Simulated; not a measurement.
Exchange energies: the exact (Fock) value of the Kohn-Sham orbitals and density-functional approximations, as 100 (|E| - |E exact|)/|E exact|, negative where the magnitude is too small. Species: Dy63+ [He] 2s1; Cm+ [Rn] 5f7 7s2. Method: non-relativistic Kohn-Sham, exchange-only PBE, spin-polarised, spherical densities, point nucleus; computed with a radial shooting solver on a logarithmic mesh with Libxc functionals. Every spin shell is full or empty, so the densities are truly spherical. Functionals are evaluated on that one density, not self-consistently.

functional          Dy63+       Cm+
exact (hartree)  -47.2725  -462.135
LDA                -13.16     -3.50
B88                 -0.41     +0.06
PBE                 -1.40     -0.33
RPBE                +0.15     -0.23
PW91                -1.09     +0.04
WC                  -3.36     -0.57
B86b                -0.50     -0.01
APBE                +0.14     +0.21
SCAN                -0.26     +0.01

Time and hardware: of two timed runs behind this, the shorter needed 0.11 s of wall time and the longer 0.49 s, on one thread (processor not recorded).
